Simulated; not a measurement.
The numbers below are computed, except where a source is named.
Q: These are the eigenvalues of the occupied orbitals of an atom or ion with whole-number occupations (eV). Level of theory: Dirac Kohn-Sham, LDA (Slater exchange, Perdew-Wang correlation), spin-unpolarised, spherical densities, finite nucleus; Fermi nuclear charge, rms radius of each element as measured or else 0.836 A^(1/3) + 0.57 fm (a radial shooting solver on a logarithmic mesh with Libxc functionals).

| orbital | eigenvalue |
|---|---|
| 1s1/2 | -118651.0 |
| 2s1/2 | -22257.02 |
| 2p1/2 | -21500.07 |
| 2p3/2 | -17465.60 |
| 3s1/2 | -5640.456 |
| 3p1/2 | -5289.633 |
| 3p3/2 | -4357.597 |
| 3d3/2 | -3792.642 |
| 3d5/2 | -3604.435 |
| 4s1/2 | -1447.857 |
| 4p1/2 | -1288.184 |
| 4p3/2 | -1043.611 |
| 4d3/2 | -786.7905 |
| 4d5/2 | -741.9277 |
| 4f5/2 | -403.8616 |
| 4f7/2 | -392.0595 |
| 5s1/2 | -326.1312 |
| 5p1/2 | -263.3058 |
| 5p3/2 | -204.3587 |
| 5d3/2 | -111.9440 |
| 5d5/2 | -103.2208 |
| 6s1/2 | -53.8914 |
| 6p1/2 | -35.9133 |
| 6p3/2 | -26.6819 |
| 5f5/2 | -8.6442 |
| 7p1/2 | -6.4397 |

Which element is it, and in what charge state? The configuration may be excited. Open shells, if any, fill j = l - 1/2 first.

A: Z = 93, neptunium, charge +1: Np+ in [Rn] 5f5 7p1. The list shows which subshells hold electrons but not how many an open one holds; the 1s level, -4360.3 hartree, gives Z - s = 93.4 by -(Z - s)^2/2, which with screening and relativity narrows Z to a few neighbours, and the depths of the outer levels then fix element, charge and occupations together.

Timing: the calculation behind this took 0.28 s (wall time) on one thread of Arm Neoverse N1. The host was shared, so the time is rough.
